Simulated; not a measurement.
Reactions of CH$_{3}$F$_{2}$GaO, SMILES `FC(F)[O][GaH2]`.

Gas-phase electronic energies from the program, PBE0-D4/def2-TZVP geometries. CCSD(T)/CBS adds triple-zeta CCSD(T) − MP2 to the extrapolated MP2 energy (def2 sets, frozen cores). This one scheme is used for every species. Open shells (•) are unrestricted, without spin–orbit coupling. For Ga outer-core shells are correlated without core-valence functions, which leaves a few kJ/mol of doubt a bond. Scalar relativity is left out up to krypton. Each species was taken in one conformer, which may not be the lowest. Close contacts that the SMILES don't draw, and that count in the energies: Ga···F 2.23 Å in `FC(F)[O][GaH2]`; Ga···F 2.18 Å in `FCB[O][GaH2]`; Ga···F 2.19 Å in `FC[O][GaH][F]`.

```tsv
reaction	CCSD(T)/def2-SVP (eV)	CCSD(T)/CBS(def2) (eV)
`FC(F)[O][GaH2]` → `F[CH]F`• + `[O][GaH2]`•	4.95	5.05
`FC(F)[O][GaH2]` + `OBCF` → `FCB[O][GaH2]` + `OC(F)F`	-0.53	-0.43
`FC(F)[O][GaH2]` + H–F → `[F][GaH2]` + `OC(F)F`	-0.32	-0.19
`FC(F)[O][GaH2]` → `FC[O][GaH][F]`	-1.06	-1.18
`FC(F)[O][GaH2]` → `C[O][Ga]([F])[F]`	-2.05	-2.20
```

Largest T1 diagnostic: 0.019, for `[O][GaH2]`•.

Wall times of runs on species here (2 to 10 atoms): CCSD(T)/def2-SVP single point (10 runs), 0.15 to 17 s each; PBE0-D4/def2-TZVP vibrational analysis (10 runs), 1.2 s to 5.2 min each. They ran on 2 to 4 threads of various Arm Neoverse and Intel Xeon processors (where recorded). Some hosts were shared, so the times are rough. The program was a development build.
